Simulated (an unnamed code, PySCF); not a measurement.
Ga(H)2(OH)(AsH3) (AsGaH₆O), SMILES [AsH3].[OH][GaH2] (of its parts, which are bonded in the computed structure), neutral, multiplicity 1. Atoms are numbered in the order given.

```xyz
9

Ga    -0.9622    -0.0484     0.9004
H     -0.3435    -1.0855     1.9085
H     -2.2613    -0.2361     0.0474
O     -0.4791     1.6938     1.0897
H      0.1653     1.8376     1.7893
As     0.8595    -0.1047    -1.1362
H      2.2309     0.3786    -0.7192
H      0.5791     1.0115    -2.1146
H      1.3407    -1.1203    -2.1567
```

Coordinates come from a PBE0-D3(BJ)/def2-SVP optimisation. The structure was generated by enumeration; whether it is a known compound was not checked.

Two levels are set side by side: PBE-D3(BJ)/def2-SVP (unnamed code) and PBE0-D3(BJ)/def2-SVP (unnamed code). Each level has its own optimised geometry; the coordinates shown are those of the second. Frequencies come from the Hessian of PySCF at each geometry. Differences are taken from unrounded values.

```json
[
 {"quantity": "mean bond length (Å)", "PBE0-D3(BJ)": "1.649", "PBE-D3(BJ)": "1.665", "PBE-D3(BJ) minus PBE0-D3(BJ)": "0.016"},
 {"quantity": "bond Ga1–O4 (Å)", "PBE0-D3(BJ)": "1.818", "PBE-D3(BJ)": "1.839", "PBE-D3(BJ) minus PBE0-D3(BJ)": "0.021"},
 {"quantity": "bond Ga1–As6 (Å)", "PBE0-D3(BJ)": "2.733", "PBE-D3(BJ)": "2.763", "PBE-D3(BJ) minus PBE0-D3(BJ)": "0.030"},
 {"quantity": "bond Ga1–H2 (Å)", "PBE0-D3(BJ)": "1.573", "PBE-D3(BJ)": "1.582", "PBE-D3(BJ) minus PBE0-D3(BJ)": "0.009"},
 {"quantity": "bond Ga1–H3 (Å)", "PBE0-D3(BJ)": "1.565", "PBE-D3(BJ)": "1.573", "PBE-D3(BJ) minus PBE0-D3(BJ)": "0.008"},
 {"quantity": "bond O4–H5 (Å)", "PBE0-D3(BJ)": "0.962", "PBE-D3(BJ)": "0.975", "PBE-D3(BJ) minus PBE0-D3(BJ)": "0.013"},
 {"quantity": "bond As6–H7 (Å)", "PBE0-D3(BJ)": "1.513", "PBE-D3(BJ)": "1.528", "PBE-D3(BJ) minus PBE0-D3(BJ)": "0.016"},
 {"quantity": "bond As6–H8 (Å)", "PBE0-D3(BJ)": "1.511", "PBE-D3(BJ)": "1.526", "PBE-D3(BJ) minus PBE0-D3(BJ)": "0.015"},
 {"quantity": "bond As6–H9 (Å)", "PBE0-D3(BJ)": "1.518", "PBE-D3(BJ)": "1.538", "PBE-D3(BJ) minus PBE0-D3(BJ)": "0.020"},
 {"quantity": "highest harmonic wavenumber (cm⁻¹)", "PBE0-D3(BJ)": "3917", "PBE-D3(BJ)": "3734", "PBE-D3(BJ) minus PBE0-D3(BJ)": "-183"},
 {"quantity": "mean harmonic wavenumber (cm⁻¹)", "PBE0-D3(BJ)": "1074", "PBE-D3(BJ)": "1034", "PBE-D3(BJ) minus PBE0-D3(BJ)": "-41"},
 {"quantity": "zero-point energy (kcal/mol)", "PBE0-D3(BJ)": "32.25", "PBE-D3(BJ)": "31.03", "PBE-D3(BJ) minus PBE0-D3(BJ)": "-1.22"}
]
```

Exact exchange shortens and stiffens bonds; PBE has none. Differences between two approximate levels are no errors against the true value.
